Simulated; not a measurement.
Reactions of `[F][SnH]([SH])[Cl]`.

Computed with an electronic-structure code on PBE0-D4/def2-TZVP structures; ΔE is electronic, products minus reactants. CBS: MP2 limit from def2 TZ/QZ plus the TZ coupled-cluster correction, frozen cores. This one scheme is used for every species. Functionals use def2-TZVPP. Open shells (•) are unrestricted, without spin–orbit coupling. Elements past krypton have def2 core potentials. For Br, Sn outer-core shells are correlated without core-valence functions, which leaves a few kJ/mol of doubt a bond. Scalar relativity is left out up to krypton. One conformer a species, not always the lowest.

```json
{"reaction": "`[F][SnH]([SH])[Cl]` + HBr → `[F][SnH]([Cl])[Br]` + H₂S", "CCSD(T)/CBS(def2) (kJ/mol)": "-37"}
{"reaction": "`[F][SnH]([SH])[Cl]` + H₂ → `[F][SnH2][SH]` + HCl", "CCSD(T)/CBS(def2) (kJ/mol)": "74"}
{"reaction": "`[F][SnH]([SH])[Cl]` → `[SH]`• + `[F][SnH][Cl]`•", "CCSD(T)/CBS(def2) (kJ/mol)": "?"}
{"reaction": "`[F][SnH]([SH])[Cl]` + `OC(F)(F)F` → `[F][SnH]([Cl])[O]C(F)(F)F` + H₂S", "CCSD(T)/CBS(def2) (kJ/mol)": "33"}
{"reaction": "`[F][SnH]([SH])[Cl]` + CH₄ → `[CH3][SnH]([F])[SH]` + HCl", "CCSD(T)/CBS(def2) (kJ/mol)": "98"}
```

Task: Fill in the missing values. (Best estimate.)

Result: the program gave: `[F][SnH]([SH])[Cl]` → `[SH]`• + `[F][SnH][Cl]`•: +320.9 kJ/mol.

Largest T1 diagnostic: 0.017, for `[F][SnH][Cl]`•.

Wall times of runs on species here (2 to 9 atoms): PBE0-D4/def2-TZVPP single point (13 runs), 0.05 to 4.2 s each on 2 to 4 threads, plus one NVIDIA H100 GPU for one of the runs; PBE0-D4/def2-TZVP vibrational analysis (12 runs), 0.15 s to 2.5 min each on 2 to 4 threads. They ran on AMD EPYC 7R13 or Arm Neoverse N1 (where recorded). Some hosts and some GPUs were shared with other jobs. The program was a development build.
